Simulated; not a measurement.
Reactions of CH₃FOSi (`FC1O[SiH2]1`).

Gas-phase electronic energies from the program, PBE0-D4/def2-TZVP geometries. CCSD(T)/CBS is the MP2 limit (def2-TZVPP, def2-QZVPP) plus CCSD(T) − MP2 in def2-TZVPP, frozen cores. This one scheme is used for every species, atoms too. DFT in def2-TZVPP. Open shells (•) are unrestricted, without spin–orbit coupling. Spin–orbit coupling would lower the free atoms: a little for C, F, O, Si. For Br outer-core shells are correlated without core-valence functions, so the limit isn't a true one: a few kJ/mol of doubt a bond, and 10 to 20 or more in all where bonds break to atoms. Scalar relativity is left out up to krypton. One conformer a species, not always the lowest.

| reaction | PBE-D4 (eV) | CCSD/CBS(def2) (eV) | PBE0-D4 (eV) | HF/CBS(def2) (eV) | CCSD(T)/CBS(def2) (eV) |
| --- | --- | --- | --- | --- | --- |
| `FC1O[SiH2]1` → `F[SiH]1CO1` | -1.93 | -2.22 | -2.02 | -2.22 | -2.19 |
| `FC1O[SiH2]1` + NH₃ → `NC1O[SiH2]1` + H–F | -0.18 | -0.25 | -0.21 | -0.07 | -0.27 |
| `FC1O[SiH2]1` → C• + F• + 3 H• + O• + Si• | 26.69 | 25.42 | 25.84 | 17.68 | 25.94 |
| `FC1O[SiH2]1` → `O=C[SiH2]F` | -1.45 | -1.76 | -1.50 | -2.05 | -1.72 |
| `FC1O[SiH2]1` + `O[SiH](O)[SiH2]Cl` → `O[Si@H]1O[C@H]1F` + `O[SiH2][SiH2]Cl` | -0.10 | -0.11 | -0.10 | -0.10 | -0.11 |
| `FC1O[SiH2]1` + HBr → `BrC1O[SiH2]1` + H–F | -0.14 | -0.21 | -0.14 | 0.04 | -0.24 |
| `FC1O[SiH2]1` + `CO[Si](O)(O)O[SiH3]` → `F[C@H]1O[Si@H]1[SiH3]` + `CO[Si](O)(O)O` | 0.80 | 1.14 | 0.91 | 1.43 | 1.09 |

Largest T1 diagnostic: 0.016, for `F[C@H]1O[Si@H]1[SiH3]`.

Wall times of runs on species here (2 to 15 atoms): PBE-D4/def2-TZVPP single point (14 runs), 0.2 to 4.2 s each on 2 to 4 threads, plus one NVIDIA H100 GPU for one of the runs; PBE0-D4/def2-TZVP vibrational analysis (11 runs), 1.2 s to 3.2 min each on 2 to 4 threads. They ran on various AMD EPYC and Arm Neoverse processors (where recorded). Some hosts and some GPUs were shared, so the times are rough. The program was a development build.
